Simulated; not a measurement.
Removal energies from the thorium ion Th9+, [Hg] 6p(1/2: 1, 3/2: 0), by Delta-SCF beside the eigenvalue of the level emptied. Method: Dirac Kohn-Sham, PBE, spin-unpolarised, spherical densities, finite nucleus; Fermi nuclear charge, rms radius of each element as measured or else 0.836 A^(1/3) + 0.57 fm; computed with a radial shooting solver on a logarithmic mesh with Libxc functionals. Sub-shells are occupied by j as written (lower j first in brackets).

removed from	final configuration	Delta-SCF (eV)	-eigenvalue (eV)
6p1/2	[Hg]	134.08	126.80
6s1/2	[Xe] 4f14 5d10 6s1 6p(1/2: 1, 3/2: 0)	153.66	145.86
5d5/2	[Xe] 4f14 5d(3/2: 4, 5/2: 5) 6s2 6p(1/2: 1, 3/2: 0)	207.13	195.78
5d3/2	[Xe] 4f14 5d(3/2: 3, 5/2: 6) 6s2 6p(1/2: 1, 3/2: 0)	214.45	202.86

Timing: 5 timed runs behind this took 0.16 to 0.17 s of wall time each (median 0.16 s), on one thread (processor not recorded).
